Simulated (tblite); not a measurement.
Species: C₆H₁₁NOSi.
SMILES with atom numbers: `[CH3:1][SiH2:2][O:3][CH2:4]/[CH:5]=[CH:6]/[CH2:7][C:8]#[N:9]` (hydrogens: H10, H11, H12 on C1; H13, H14 on Si2; H15, H16 on C4; H17 on C5; H18 on C6; H19, H20 on C7)

The geometry is computed with GFN2-xTB (gas phase).

Question: What internal coordinates does the optimisation give?

Answer: 
```csv
bond,length (Å)
C1–Si2,1.887
Si2–O3,1.623
O3–C4,1.399
C4–C5,1.496
C5=C6,1.321
C6–C7,1.503
C7–C8,1.443
C8≡N9,1.143
"C1–H10, C1–H11, C1–H12",1.085
"Si2–H13, Si2–H14",1.469
"C4–H15, C4–H16",1.098
C5–H17,1.082
C6–H18,1.082
"C7–H19, C7–H20",1.094
```

Bonds in one row agree within 0.01 Å and their mean is given. A selection of angles:
```csv
angle,degrees
C1–Si2–O3,102.9
Si2–O3–C4,128.4
O3–C4–C5,109.3
C4–C5–C6,124.5
C5–C6–C7,123.8
C6–C7–C8,110.1
C7–C8–N9,179.1
```

Torsions: C1–Si2–O3–C4 180° (antiperiplanar); Si2–O3–C4–C5 179° (antiperiplanar); O3–C4–C5–C6 -126° (anticlinal); C4–C5–C6–C7 180° (antiperiplanar); C5–C6–C7–C8 120° (anticlinal). The mirror-image conformer, all signs reversed, is as good.

Of the pairs four or more bonds apart, H17···H19 is among the closest relative to their van der Waals radii: 2.41 Å, 101 % of the sum of Bondi's values. The 4 C–C bonds span 1.321 Å (C5=C6, drawn double) to 1.503 Å (C6–C7, drawn single), a spread of 0.182 Å. O3 (silyl ether oxygen) is bent (angle 128.4°). Si2 (oxygen-bound silicon) is distorted tetrahedral (angles from 102.9° to 112.4°).

Point group: C1 (no symmetry element, even within 0.4 Å). Its GFN2-xTB frequencies are all real (lowest 18 cm⁻¹). One conformer, not necessarily the lowest. 3 starts were optimised and ended at 0.00, 0.85 and 1.21 kcal/mol (GFN2-xTB); the lowest of these is shown.

Wall time of the runs with 20 atoms in the input: GFN2-xTB geometry optimisation, 0.38 s; GFN2-xTB harmonic vibrations run, 0.6 s. They ran on one thread of AMD EPYC 9B45. This isn't a like-for-like benchmark. The hosts were shared, so the times are rough.
